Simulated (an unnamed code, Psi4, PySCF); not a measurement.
CF$_{3}$ (SMILES F[C-](F)F), charge -1, singlet, at a GFN2-xTB geometry (in this run its highest filled SCF level lies above zero, so its values depend strongly on the basis, on diffuse functions most of all). Base run: PySCF with B3LYP5/6-31G*.

Here is a job for PySCF.
```python
from pyscf import gto, scf, dft

mol = gto.Mole()
mol.atom = '''
    C     0.01018319   -0.00657116    0.53245374
    F    -0.01807559    1.27792011   -0.10226750
    F     1.11097537   -0.62281319   -0.14731810
    F    -1.09968858   -0.65072614   -0.10538356
'''
mol.basis = '6-31g*'
mol.charge = -1
mol.verbose = 4
mol.build()

mf = dft.RKS(mol)
mf.xc = 'b3lyp5'
mf.kernel()
```

The same geometry, method and basis name were run in the unnamed code and Psi4 and PySCF, at each program's defaults and at the settings that a row names. The base is PySCF at its defaults. Differences at the defaults can come from grids, fitting, cores and function types together.

```csv
code and settings,ΔE vs base (mEh),basis functions,E (Eh),SCF cycles
"PySCF, defaults (exact integrals, its default grid, spherical functions)",0.000,56,-337.43804,8
"Psi4, defaults (density fitting with its default set, its default grid, Cartesian functions)",-4.802,60,-337.44284,7
"unnamed code, defaults (factorised integrals, its default grid, Cartesian functions)",-4.780,60,-337.44282,-
"PySCF, density fitting with def2-universal-jkfit",-0.034,56,-337.43807,8
"PySCF, fine grid",0.006,56,-337.43803,8
"Psi4, exact integrals, spherical functions, fine grid",0.006,56,-337.43803,9
"unnamed code, high accuracy, Cartesian functions as the basis file defines them",-4.793,60,-337.44283,-
```
